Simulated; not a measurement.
Effect of the nuclear size on the mendelevium ion Md+, [Rn] 5f13 7s1. Calculated with a radial shooting solver on a logarithmic mesh with Libxc functionals: Dirac Kohn-Sham, PBE, spin-unpolarised, spherical densities, finite nucleus; open shells fill j = l - 1/2 first; Fermi nuclear charge, rms radius 5.89 fm. The rms radius is varied about that value; shifts are against it.

\begin{tabular}{lrrrrrrrrr}
rms radius (fm) & total energy shift (eV) & density at nucleus (e/bohr^3) & 1s1/2 shift (meV) & 2s1/2 shift (meV) & 5p1/2 shift (meV) & 6s1/2 shift (meV) & 6p1/2 shift (meV) & 7s1/2 shift (meV) & 7p1/2 (empty) shift (meV) \\ \hline
4.9435 & -265 & 1.504e+07 & -99500 & -18600 & -34.2 & -66.2 & -3.48 & -5.41 & 0.709 \\
5.5445 & -98.9 & 1.387e+07 & -37100 & -6920 & -12.8 & -24.6 & -1.30 & -2.01 & 0.264 \\
5.8921 & 0 & 1.328e+07 & 0.000 & 0.000 & 0.000 & 0.000 & 0.000 & 0.000 & 0.000 \\
6.2928 & 116 & 1.267e+07 & 43600 & 8120 & 15.1 & 28.9 & 1.54 & 2.36 & -0.309 \\
7.3062 & 419 & 1.139e+07 & 157000 & 29300 & 54.6 & 104 & 5.60 & 8.51 & -1.11 \\
\end{tabular}

Slopes of the eigenvalues against <r^2> in GHz/fm^2, as finite differences over the two radii next to the reference (eigenvalue slopes, not the field-shift constants of lines): 1s1/2 2200000, 2s1/2 410000, 5p1/2 759, 6s1/2 1460, 6p1/2 77.6, 7s1/2 119, 7p1/2 (empty) -15.6.

Run times: 5 timed runs behind this took 0.17 to 0.18 s of wall time each (median 0.18 s), on one thread (processor not recorded).
